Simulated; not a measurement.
Problem. The mean radii <r> (bohr) of the occupied orbitals of an atom or ion are listed with their occupations. Method: scalar-relativistic Kohn-Sham, LDA (Slater exchange, VWN5 correlation), spin-polarised, spherical densities, finite nucleus; Fermi nuclear charge, rms radius of each element as measured or else 0.836 A^(1/3) + 0.57 fm; computed with a radial shooting solver on a logarithmic mesh with Libxc functionals.

orbital  occ.      <r>
1s          2  0.01547

Name the element and its charge. Open shells, if any, are filled with parallel spins first.

Solution. Z = 84, polonium, charge +82: Po82+ in [He]. The 1s radius gives Z: for a bare nucleus <r> = (2 gamma + 1)/(2Z) with gamma = sqrt(1 - (Z/c)^2), 0.01536 bohr for Z = 84, and screening makes it slightly larger (0.01547 here). The occupations add up to 2, and the charge is Z minus that.

Cost: the run behind this took 0.03 s (wall time) on one thread (processor not recorded).
